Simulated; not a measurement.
Results of a calculation; reference values are marked as such.
Task: The mean radii <r> (bohr) of the occupied orbitals of an atom or ion are listed with their occupations. Level of theory: Dirac Kohn-Sham, relativistic LDA (MacDonald-Vosko exchange, VWN5 correlation), spin-unpolarised, spherical densities, finite nucleus; Fermi nuclear charge, rms radius of each element as measured or else 0.836 A^(1/3) + 0.57 fm (a radial shooting solver on a logarithmic mesh with Libxc functionals).

orbital  occ.       <r>
1s1/2       2  0.009219
2s1/2       2   0.03774
2p1/2       2   0.02890
2p3/2       4   0.04296
3s1/2       2    0.1006
3p1/2       2   0.09246
3p3/2       4    0.1175
3d3/2       4   0.09983
3d5/2       6    0.1065
4s1/2       2    0.2155
4p1/2       2    0.2103
4p3/2       4    0.2553
4d3/2       4    0.2459
4d5/2       6    0.2575
4f5/2       6    0.2358
4f7/2       8    0.2412
5s1/2       2    0.4195
5p1/2       2    0.4234
5p3/2       4    0.5038
5d3/2       4    0.5212
5d5/2       6    0.5422
6s1/2       1    0.7648
5f5/2       6    0.5764
5f7/2       4    0.5861

Name the element and its charge.

Result: Z = 116, livermorium, charge +27: Lv27+ in [Xe] 4f14 5d10 5f(5/2: 6, 7/2: 4) 6s1. The 1s radius gives Z: for a bare nucleus <r> = (2 gamma + 1)/(2Z) with gamma = sqrt(1 - (Z/c)^2), 0.0089 bohr for Z = 116, and screening makes it slightly larger (0.009219 here). The occupations add up to 89, and the charge is Z minus that.

The run behind this took 0.23 s of wall time on one thread (processor not recorded).
